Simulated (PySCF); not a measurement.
Isomers of C7H10, from PBE0-D3(BJ)/def2-SVP geometry optimisation, gas phase in PySCF 2.14.0. One conformer each, no zero-point energy, no frequencies.

Task: Which is lowest in electronic energy at this level?
A. `[CH2:1]=[CH:2]/[CH:3]=[CH:4]\[CH2:5][CH:6]=[CH2:7]` with C1–C2–C3–C4 180°, C3–C4–C5–C6 -114°, C4–C5–C6–C7 -116°: A = 9255, B = 1029, C = 981.6 MHz, dipole 0.15 D
B. `[CH2:1]=[C:2]1[CH:3]=[C:4]1[CH2:5][CH2:6][CH3:7]` with C3–C4–C5–C6 0°, C4–C5–C6–C7 180°: A = 9638, B = 1125, C = 1026 MHz, dipole 2.74 D
C. `[CH:1]#[C:2][CH:3]1[CH2:4][CH2:5][CH2:6][CH2:7]1` with C2–C3–C4–C5 119°, C3–C4–C5–C6 29°, C4–C5–C6–C7 -43°, C5–C6–C7–C3 40°: A = 5741, B = 1844, C = 1580 MHz, dipole 0.93 D

Result: C. That is cyclopentylacetylene (`C#CC1CCCC1`), 3.3 kcal/mol below the next.

```json
{"SMILES": "C#CC1CCCC1", "mapped SMILES": "[CH:1]#[C:2][CH:3]1[CH2:4][CH2:5][CH2:6][CH2:7]1", "E (Eh)": "-272.18052", "relative (kcal/mol)": "0.0", "relative (kJ/mol)": "0.0", "dipole (D)": "0.93"}
{"SMILES": "C=C/C=C\\CC=C", "mapped SMILES": "[CH2:1]=[CH:2]/[CH:3]=[CH:4]\\[CH2:5][CH:6]=[CH2:7]", "E (Eh)": "-272.17530", "relative (kcal/mol)": "3.3", "relative (kJ/mol)": "13.7", "dipole (D)": "0.15"}
{"SMILES": "C=C1C=C1CCC", "mapped SMILES": "[CH2:1]=[C:2]1[CH:3]=[C:4]1[CH2:5][CH2:6][CH3:7]", "E (Eh)": "-272.13986", "relative (kcal/mol)": "25.5", "relative (kJ/mol)": "106.8", "dipole (D)": "2.74"}
```

As drawn, the lowest has a C≡C bond, which the highest lacks; the highest has a three-membered ring and a C=C bond outside aromatic rings, which the lowest lacks.

Time and hardware: 3 timed runs behind this (PBE0-D3(BJ)/def2-SVP geometry optimisation; inputs of 17 atoms) took 39 to 61 s of wall time each, on one thread of Arm Neoverse V1 (where recorded). Some hosts were shared, so the times are rough.
